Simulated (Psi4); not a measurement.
C₃H₇O₂, charge +1, singlet, at a GFN2-xTB geometry of the parent state (a state made from the parent by changing its charge); PBE0/6-31G run with Psi4.

Here is a job for Psi4.
```
memory 2 GB

molecule mol {
1 1
  C     1.990232    0.404673    0.012285
  O     1.123079   -0.622638   -0.398457
  C    -0.167688   -0.238057   -0.674889
  C    -1.053511   -0.054876    0.661831
  O    -2.241623    0.370929    0.357930
  H     2.004153    1.227319   -0.710778
  H     1.693747    0.801510    0.991523
  H     2.981302   -0.037507    0.091200
  H    -0.641156   -1.045567   -1.234945
  H    -0.231553    0.705857   -1.227818
  H    -1.015250   -1.018851    1.206866
  H    -0.457099    0.710468    1.212802
}

set basis 6-31g
set reference rks

energy('pbe0')
print_variables()
```

What the program printed (banner, timings and long lists left out):

```
   => Loading Basis Set <=

    Name: 6-31G
    Role: ORBITAL
    Keyword: BASIS

         ---------------------------------------------------------
                                   SCF
               by Justin Turney, Rob Parrish, Andy Simmonett
                          and Daniel G. A. Smith
                              RKS Reference
         ---------------------------------------------------------

  ==> Geometry <==

    Molecular point group: c1
    Full point group: C1

    Geometry (in Angstrom), charge = 1, multiplicity = 1:

       Center              X                  Y                   Z               Mass
    ------------   -----------------  -----------------  -----------------  -----------------
         C            2.047458778559     0.422415037063     0.016630131076    12.000000000000
         O            1.180305778559    -0.604895962937    -0.394111868924    15.994914619570
         C           -0.110461221441    -0.220314962937    -0.670543868924    12.000000000000
         C           -0.996284221441    -0.037133962937     0.666176131076    12.000000000000
         O           -2.184396221441     0.388671037063     0.362275131076    15.994914619570
         H            2.061379778559     1.245061037063    -0.706432868924     1.007825032230
         H            1.750973778559     0.819252037063     0.995868131076     1.007825032230
         H            3.038528778559    -0.019764962937     0.095545131076     1.007825032230
         H           -0.583929221441    -1.027824962937    -1.230599868924     1.007825032230
         H           -0.174326221441     0.723599037063    -1.223472868924     1.007825032230
         H           -0.958023221441    -1.001108962937     1.211211131076     1.007825032230
         H           -0.399872221441     0.728210037063     1.217147131076     1.007825032230

  Running in c1 symmetry.

  Rotational constants: A =      0.49400  B =      0.08642  C =      0.08127 [cm^-1]
  Rotational constants: A =  14809.81996  B =   2590.74637  C =   2436.32358 [MHz]
  Nuclear repulsion =  182.712197197662618

  Charge       = 1
  Multiplicity = 1
  Electrons    = 40
  Nalpha       = 20
  Nbeta        = 20

  ==> Algorithm <==

  SCF Algorithm Type is DF.
  DIIS enabled.
  MOM disabled.
  Fractional occupation disabled.
  Guess Type is SAD.
  Energy threshold   = 1.00e-06
  Density threshold  = 1.00e-06
  Integral threshold = 1.00e-12

  ==> Primary Basis <==

  Basis Set: 6-31G
    Blend: 6-31G
[...]
   @DF-RKS iter   7:  -268.11677634076784   -5.69196e-05   5.50595e-05 DIIS
   @DF-RKS iter   8:  -268.11680325104618   -2.69103e-05   2.56041e-05 DIIS
   @DF-RKS iter   9:  -268.11684503135098   -4.17803e-05   2.07650e-05 DIIS
   @DF-RKS iter  10:  -268.11685596056344   -1.09292e-05   1.27987e-05 DIIS
   @DF-RKS iter  11:  -268.11685691388055   -9.53317e-07   5.94583e-06 DIIS
   @DF-RKS iter  12:  -268.11685700118261   -8.73021e-08   7.33769e-07 DIIS
  Energy and wave function converged.

  ==> Post-Iterations <==

   Electrons on quadrature grid:
      Ntotal   =   39.9999811153 ; deviation = -1.888e-05

    Orbital Energies [Eh]
    ---------------------

    Doubly Occupied:

[...]
    Virtual:

[...]
    Final Occupation by Irrep:
              A
    DOCC [    20 ]
    NA   [    20 ]
    NB   [    20 ]

  @DF-RKS Final Energy:  -268.11685700118261

   => Energetics <=

    Nuclear Repulsion Energy =            182.7121971976626185
    One-Electron Energy =                -716.4736680723356130
    Two-Electron Energy =                 292.4591909484470875
    DFT Exchange-Correlation Energy =     -26.8145770749566665
    Empirical Dispersion Energy =           0.0000000000000000
    VV10 Nonlocal Energy =                  0.0000000000000000
    Total Energy =                       -268.1168570011826091

Computation Completed

Properties will be evaluated at   0.000000,   0.000000,   0.000000 [a0]

Properties computed using the SCF density matrix

 Multipole Moments:

 ------------------------------------------------------------------------------------
     Multipole            Electronic (a.u.)      Nuclear  (a.u.)        Total (a.u.)
 ------------------------------------------------------------------------------------

 L = 1.  Multiply by 2.5417464519 to convert [e a0] to [Debye]
 Dipole X            :         -3.4690003            4.4338416            0.9648413
 Dipole Y            :         -0.9606285            1.3746256            0.4139970
 Dipole Z            :         -0.2560622            0.3366479            0.0805857
 Magnitude           :                                                    1.0529987

 ------------------------------------------------------------------------------------

  Variable Map:
  ----------------------------------------------------------------------------
[...]
  Array Variable Map:
  ----------------------------------------------------------------------------
[...]
[...]
```
